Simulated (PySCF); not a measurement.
A species of formula C4H10F2OSi has this rotational fingerprint, computed with PBE0/pcSseg-1 in PySCF (dipole) on a GFN2-xTB geometry, gas phase:

```
Rotational constants : A = 2058, B = 1037, C = 805.1 MHz
Dipole components    : |μa| = 0.09 D, |μb| = 0.39 D, |μc| = 0.78 D
Inertial defect      : -105.42 u·Å²
κ                    : -0.63
```

Question: Which candidate fits, each taken in the one conformer that was computed?
A. `[CH3:1][O:2][CH2:3][CH2:4][Si@H:5]([F:6])[CH2:7][F:8]` with C1–O2–C3–C4 -168°, O2–C3–C4–Si5 40°, C3–C4–Si5–F6 43°, C4–Si5–C7–F8 -112°
B. `[CH3:1][O:2][SiH2:3][C@@H:4]([CH3:5])[CH:6]([F:7])[F:8]` with C1–O2–Si3–C4 -179°, O2–Si3–C4–C5 59°, Si3–C4–C6–F7 53°
C. `[F:1][CH2:2][O:3][C@@H:4]([F:5])[CH2:6][CH2:7][SiH3:8]` with F1–C2–O3–C4 71°, C2–O3–C4–F5 70°, O3–C4–C6–C7 65°, C4–C6–C7–Si8 62°
D. `[CH3:1][O:2][SiH2:3][CH2:4][C@H:5]([F:6])[CH2:7][F:8]` with C1–O2–Si3–C4 -67°, O2–Si3–C4–C5 -33°, Si3–C4–C5–F6 65°, C4–C5–C7–F8 -63°

Answer: C. It is FCO[C@@H](F)CC[SiH3], an asymmetric top, point group C1. The candidates at the same level (rigid rotor, commonest isotopes):

| SMILES | A (MHz) | B (MHz) | C (MHz) | μa (D) | μb (D) | μc (D) | Δ (u·Å²) | point group | rotor |
| --- | --- | --- | --- | --- | --- | --- | --- | --- | --- |
| FCO[C@@H](F)CC[SiH3] | 2058 | 1037 | 805.1 | 0.09 | 0.39 | 0.78 | -105.42 | C1 | asymmetric top |
| CO[SiH2][C@@H](C)C(F)F | 3519 | 847.2 | 720.6 | 2.76 | 0.54 | 1.02 | -38.85 | C1 | near-prolate asymmetric top |
| CO[SiH2]C[C@H](F)CF | 2315 | 1080 | 929.4 | 0.51 | 0.85 | 1.10 | -142.35 | C1 | asymmetric top |
| COCC[Si@H](F)CF | 2193 | 1058 | 958.3 | 3.32 | 0.24 | 1.00 | -180.72 | C1 | asymmetric top |

`CO[SiH2][C@@H](C)C(F)F` has A 71 % too high; `CO[SiH2]C[C@H](F)CF` has C 15 % too high; `COCC[Si@H](F)CF` has C 19 % too high. No structure here is proved a minimum.

Timing: 4 timed runs behind this (PBE0/pcSseg-1 NMR shielding; inputs of 18 atoms) took 41 to 70 s of wall time each, on one thread of Arm Neoverse N1 or Arm Neoverse V1. The hosts were shared with other jobs.
